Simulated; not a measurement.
Reactions of C$_{3}$H$_{10}$SSi, SMILES `CC[SiH2]SC`.

Computed with an electronic-structure code on PBE0-D4/def2-TZVP structures; ΔE is electronic, products minus reactants. CCSD(T)/CBS is the MP2 limit (def2-TZVPP, def2-QZVPP) plus CCSD(T) − MP2 in def2-TZVPP, frozen cores. This one scheme is used for every species, atoms too. DFT in def2-TZVPP. Open shells (•) are unrestricted, without spin–orbit coupling. Spin–orbit coupling would lower the free atoms: a little for C, S, Si. Elements past krypton have def2 core potentials. Bonds to Te are less sure, by a few kJ/mol each and by 10 to 20 or more in all where they break to atoms, as the def2 sets lack core-valence functions. One conformer a species, not always the lowest.

```json
{"reaction": "`CC[SiH2]SC` → 3 C• + 10 H• + S• + Si•", "CCSD/CBS(def2) (eV)": "55.57", "PBE0-D4 (eV)": "56.32", "CCSD(T)/CBS(def2) (eV)": "56.21"}
{"reaction": "`CC[SiH2]SC` → `CC[SiH2]CS`", "CCSD/CBS(def2) (eV)": "0.66", "PBE0-D4 (eV)": "0.69", "CCSD(T)/CBS(def2) (eV)": "0.66"}
{"reaction": "`CC[SiH2]SC` → `CCC[SiH2]S`", "CCSD/CBS(def2) (eV)": "-0.17", "PBE0-D4 (eV)": "-0.13", "CCSD(T)/CBS(def2) (eV)": "-0.16"}
{"reaction": "`CC[SiH2]SC` + H₂S → `CC[SiH2]S` + CH₃SH", "CCSD/CBS(def2) (eV)": "0.00", "PBE0-D4 (eV)": "0.01", "CCSD(T)/CBS(def2) (eV)": "0.02"}
{"reaction": "`CC[SiH2]SC` + `[SiH3]OCCCl` → `CS[SiH2][SiH3]` + `CCOCCCl`", "CCSD/CBS(def2) (eV)": "1.59", "PBE0-D4 (eV)": "1.39", "CCSD(T)/CBS(def2) (eV)": "1.57"}
{"reaction": "`CC[SiH2]SC` + PH₃ → `CC[SiH2]P` + CH₃SH", "CCSD/CBS(def2) (eV)": "0.41", "PBE0-D4 (eV)": "0.38", "CCSD(T)/CBS(def2) (eV)": "0.42"}
{"reaction": "`CC[SiH2]SC` + `C[NH][AlH2]` → `CC[N](C)[AlH2]` + `CS[SiH3]`", "CCSD/CBS(def2) (eV)": "0.66", "PBE0-D4 (eV)": "0.64", "CCSD(T)/CBS(def2) (eV)": "0.65"}
{"reaction": "`CC[SiH2]SC` + CH₃OH → `CO[SiH2]SC` + `CC`", "CCSD/CBS(def2) (eV)": "-1.13", "PBE0-D4 (eV)": "-1.05", "CCSD(T)/CBS(def2) (eV)": "-1.11"}
{"reaction": "`CC[SiH2]SC` → `[CH2]` (triplet) + `CC[SiH2]S`", "CCSD/CBS(def2) (eV)": "4.26", "PBE0-D4 (eV)": "4.38", "CCSD(T)/CBS(def2) (eV)": "4.39"}
{"reaction": "`CC[SiH2]SC` + `COC(=S)[TeH]` → `CC[SiH2][TeH]` + `COC(=S)SC`", "CCSD/CBS(def2) (eV)": "-0.29", "PBE0-D4 (eV)": "-0.36", "CCSD(T)/CBS(def2) (eV)": "-0.28"}
```

Largest T1 diagnostic: 0.016, for `COC(=S)[TeH]`.

Wall times of runs on species here (3 to 15 atoms): PBE0-D4/def2-TZVPP single point (21 runs), 0.25 to 12 s each on 2 to 4 threads, plus one NVIDIA H100 GPU for 6 of the runs; CCSD(T)/def2-QZVPP single point (6 runs), 5.5 s to 4.8 min each on 2 to 4 threads; MP2/def2-QZVPP single point (15 runs), 4.2 to 33 s each on 2 to 4 threads, plus one NVIDIA H100 GPU for 6 of the runs; PBE0-D4/def2-TZVP vibrational analysis (13 runs), 1.9 s to 3 min each on 2 to 4 threads, plus one NVIDIA H100 GPU for 2 of the runs. They ran on various AMD EPYC, Arm Neoverse and Intel Xeon processors (where recorded). Some hosts and some GPUs were shared with other jobs. The program was a development build.
